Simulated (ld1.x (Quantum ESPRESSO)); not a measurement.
**PBE TM dataset for Mn, fully relativistic all-electron reference.**

- Element: Mn (Z = 25)
- Generator: ld1.x (Quantum ESPRESSO) 7.5
- Type: norm-conserving Troullier–Martins (Kleinman–Bylander form)
- Functional: PBE
- Relativity: fully relativistic
- Frozen core: [Ar]
- Valence charge: 7
- Reference configuration: 3d4 4s0 4p0 (charge +3)
- Partial waves: 4s (bound, empty): rc 1.65 bohr; 4p (bound, empty): rc 1.75 bohr; 3d (bound): rc 1.80 bohr
- Local potential: all-electron potential smoothed inside 1.60 bohr (lloc = -1)
- Core correction: Bessel-smoothed model core inside 1.65 bohr

Open shells are filled in proportion to 2j + 1 (rel_dist='average').

All-electron outer shells of the reference configuration (PBE, scalar-relativistic, ld1.x):

| shell | level (eV) | outermost node (bohr) | outermost maximum (bohr) |
| --- | --- | --- | --- |
| 3p | -90.29 | 0.31 | 0.75 |
| 3d | -41.20 | – | 0.75 |
| 4s | -30.17 | 1.02 | 2.10 |
| 4p | -23.42 | 1.10 | 2.38 |

Calculated quality:

- Cutoffs needed: 80 Ry and 120 Ry (the cutoffs (Ry, on a coarse ladder) from which the occupation-weighted sum of valence levels, in a spherical-Bessel basis at the reference potential, stays within 10 and 1 mRy of its value at 400 Ry)
- Ghost test: ghost state, extra bound levels that the all-electron valence spectrum of the same l lacks: s at -41.3 eV; a true bound ghost makes a file unfit for plane-wave use (spherical-Bessel basis up to 400 Ry, 20 bohr box)
- Configuration tests: 4 of 7 tests not solved or not reliable; not counted: 3d4 4s2 4p1 (solver errors, printed error -380 eV); 3d5 4s2 4p0 (solver errors, printed error -378 eV); 3d5 4s1 4p1 (solver errors, printed error -341 eV); 1 more

Generation and tests took about 3.6 s on one core of a shared server CPU.
